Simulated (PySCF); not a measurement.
HGa, triplet, geometry from GFN2-xTB (such geometries of metal compounds can be far from the true shape) (the spin is typed, not shown lowest).

Here is a job for PySCF.
```python
from pyscf import gto, scf

mol = gto.M(
    atom='''
Ga   -0.00000000   -0.00000000   -0.05376744
H     0.00000000    0.00000000    1.66679062
''',
    basis='aug-cc-pvdz',
    spin=2,
    verbose=4,
)

mf = scf.UHF(mol)
mf.kernel()
```

**Question.** What does this run give for the Mulliken (on the basis functions themselves) charges in atom order, HOMO energy?

**Answer.** 
| Item | Value |
|---|---|
| Mulliken (on the basis functions themselves) charges in atom order | Ga1 0.08, H2 -0.08 |
| HOMO energy | -6.35 eV |

These values belong to the state on which the SCF converged, which isn't shown to be the lowest.
